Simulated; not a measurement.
Reactions of C2H4F2Si, SMILES `C=C[SiH](F)F`.

Isolated molecules relaxed with PBE0-D4/def2-TZVP; ΔE leaves out vibrations. CCSD(T)/CBS is the MP2 limit (def2-TZVPP, def2-QZVPP) plus CCSD(T) − MP2 in def2-TZVPP, frozen cores. This one scheme is used for every species. Functionals use def2-TZVPP. For Br, Ge, Se outer-core shells are correlated without core-valence functions, which leaves a few kJ/mol of doubt a bond. Scalar relativity is left out up to krypton. Each species was taken in one conformer, which may not be the lowest.

| reaction | B2PLYP (kJ/mol) | ωB97M-V (kJ/mol) | PBE0-D4 (kJ/mol) |
| --- | --- | --- | --- |
| `C=C[SiH](F)F` + HBr → `C=C[SiH](F)Br` + H–F | 58 | 53 | 43 |
| `C=C[SiH](F)F` + `S[SiH2]Cl` → `C=C[SiH](F)S[SiH2]Cl` + H–F | 92 | 80 | 66 |
| `C=C[SiH](F)F` + H–F → `C=CF` + `F[SiH2]F` | 73 | 76 | 78 |
| `C=C[SiH](F)F` + `O[SiH2]S` → `F[SiH](F)O[SiH2]S` + ethylene | -128 | -123 | -117 |
| `C=C[SiH](F)F` → `C=CF` + `F[SiH]` | 428 | 423 | 432 |
| `C=C[SiH](F)F` + `[NH2][GeH3]` → `F[SiH](F)[NH][GeH3]` + ethylene | -80 | -80 | -75 |
| `C=C[SiH](F)F` + `N[SiH2]F` → `C=C[SiH](F)N[SiH2]F` + H–F | 86 | 78 | 71 |
| `C=C[SiH](F)F` + `BO` → `BO[SiH](F)C=C` + H–F | 53 | 51 | 49 |
| `C=C[SiH](F)F` + H₂Se → `F[SiH](F)[SeH]` + ethylene | -49 | -49 | -52 |
| `C=C[SiH](F)F` + `[SH][GeH3]` → `F[SiH](F)[S][GeH3]` + ethylene | -59 | -62 | -64 |

**Question.** Give the CCSD(T)/CBS values in the same order. (Best estimate.)

**Answer.** The calculation gave: 48, 75, 88, -127, 441, -81, 73, 45, -51, -63 kJ/mol.

Largest T1 diagnostic: 0.015, for `F[SiH]`.

Wall-clock times of runs on species here (2 to 14 atoms): PBE0-D4/def2-TZVPP single point (22 runs), 0.15 to 6.5 s each on 2 to 4 threads, plus one NVIDIA H100 GPU for 2 of the runs; PBE0-D4/def2-TZVP vibrational analysis (16 runs), 1.2 s to 3.5 min each on 2 to 4 threads, plus one NVIDIA H100 GPU for one of the runs. They ran on various AMD EPYC, Arm Neoverse and Intel Xeon processors (where recorded). Some hosts and some GPUs were shared with other jobs. The program was a development build.
